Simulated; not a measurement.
Total energies of Ag(CO)(vinyl) (C₃H₃AgO) from the program at PBE-D4/def2-TZVP, gas phase (1 Eh = 27.2114 eV = 2625.5 kJ/mol). The reference geometry is relaxed at r2SCAN-D4/def2-SVP.

```tsv
state	geometry	energy (Eh)
charge 0 singlet	reference	-338.16550
charge 1 doublet	reference	-337.85308
charge 0 triplet	relaxed at r2SCAN-D4/def2-SVP	-338.08473
free Ag atom (doublet)	–	-146.98341
free C atom (triplet)	–	-37.79597
free O atom (triplet)	–	-75.00967
free H atom (doublet)	–	-0.49962
```

In the def2 sets Ag takes a core potential; there is no spin–orbit coupling.

(1) Work out the vertical ionisation energy to the doublet.

(2) Which of the charge 0 states is lowest, and how far above it are the others?

(3) What is the binding energy per atom against free atoms?

(1) E(charge 1 doublet) − E(charge 0 singlet) = -337.85308 − (-338.16550) = 0.31242 Eh = 8.50 eV. For comparison, −ε of the highest occupied level is 5.55 eV at this level, 2.95 eV less.

(2) The singlet. triplet: -338.08473 − (-338.16550) = 0.08077 Eh = 212.1 kJ/mol. The triplet differs in its bonds from the reference.

(3) Atoms: 1 × (-146.98341) + 3 × (-37.79597) + 1 × (-75.00967) + 3 × (-0.49962) = -336.87985 Eh. Binding: -336.87985 − (-338.16550) = 1.28565 Eh = 34.98 eV, or 4.37 eV for each of 8 atoms (no zero-point energy, no counterpoise term).

Cost: 3 timed runs behind this (PBE-D4/def2-TZVP single point; inputs of 8 atoms) took 1.2 to 2.6 s of wall time each, on 4 threads of Arm Neoverse V2. Launch command: `dft run in.yaml --threads 4 --pin off --events-out ev --progress --plain --max-ram 3916MiB`. The hosts were shared with other jobs. The program was a development build.
